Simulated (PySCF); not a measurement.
Isomers of C6H9FSi. Theory: TDDFT B3LYP/def2-SVPD, vertical, gas phase, core orbitals frozen in the response (PySCF 2.14.0, density-fitted response routines). Geometries: GFN2-xTB; one conformer of each isolated species. Triplets are in the Tamm–Dancoff approximation. 'Strongest' means the level of largest summed f among the lowest 8 singlets; it needn't be the same kind of state in each.

Question: Rank by computed energy of the strongest computed level, highest first.
A. `C#C[C@@]1(F)CC[SiH2]C1`
B. `C#C[C@@H]1C[SiH2][C@@H](F)C1`
C. `C1(F)=C[SiH2]C=C1CC`
D. `FCC#CC1C[SiH2]C1`
E. `C#C[C@@H](C)[C@@H]1C[Si@H]1F`
F. `CC1=C[SiH2]C(CF)=C1`

Answer: A (7.38 eV), B (7.02 eV), D (6.74 eV), E (6.35 eV), C (6.15 eV), F (4.18 eV).

```tsv
SMILES	strongest (eV)	first f ≥ 0.01 (nm)	α (au)	HOMO (eV)	S1 (eV)	f (strongest)	S1 mainly
C#C[C@@]1(F)CC[SiH2]C1	7.38	175	93.7	-7.70	6.24	0.08	H→L (64%)
C#C[C@@H]1C[SiH2][C@@H](F)C1	7.02	186	94.3	-7.52	6.56	0.05	H-1→L (19%)
FCC#CC1C[SiH2]C1	6.74	202	99.3	-7.25	5.79	0.31	H→L+1 (87%)
C#C[C@@H](C)[C@@H]1C[Si@H]1F	6.35	195	92.1	-6.74	5.71	0.11	H→L (86%)
CCC1=C[SiH2]C=C1F	6.15	285	95.5	-6.49	4.35	0.07	H→L (98%)
CC1=C[SiH2]C(CF)=C1	4.18	297	97.0	-6.30	4.18	0.07	H→L (98%)
```

H and L stand for HOMO and LUMO.

- `C#C[C@@]1(F)CC[SiH2]C1`: Löwdin shares by element: HOMO carbon 81% or more (atoms not listed hold the other 19%); LUMO carbon 32% or more, silicon 14%, fluorine 7% (atoms not listed hold the other 47%).
- `C#C[C@@H]1C[SiH2][C@@H](F)C1`: Löwdin shares by element: HOMO carbon 84% or more (atoms not listed hold the other 16%); LUMO silicon 33%, hydrogen 21% or more, carbon 9% or more (atoms not listed hold the other 36%).
- `FCC#CC1C[SiH2]C1`: Löwdin shares by element: HOMO carbon 79% or more (atoms not listed hold the other 21%); LUMO silicon 31%, hydrogen 21% or more, carbon 10% or more (atoms not listed hold the other 38%).
- `C#C[C@@H](C)[C@@H]1C[Si@H]1F`: Löwdin shares by element: HOMO carbon 54% or more, silicon 26% (atoms not listed hold the other 21%); LUMO carbon 20% or more, silicon 19%, hydrogen 8% or more (atoms not listed hold the other 53%).
- `CCC1=C[SiH2]C=C1F`: Löwdin shares by element: HOMO carbon 82% or more (atoms not listed hold the other 18%); LUMO carbon 70% or more (atoms not listed hold the other 30%).
- `CC1=C[SiH2]C(CF)=C1`: Löwdin shares by element: HOMO carbon 81% or more (atoms not listed hold the other 19%); LUMO carbon 70% or more (atoms not listed hold the other 30%).

Time and hardware: 6 timed runs behind this (TDDFT B3LYP/def2-SVPD; inputs of 17 atoms) needed 46 s to 2.6 min of wall time each (median 88 s), on one thread of various Arm Neoverse and Intel Xeon processors (where recorded). Some hosts were shared with other jobs, which can slow a run.
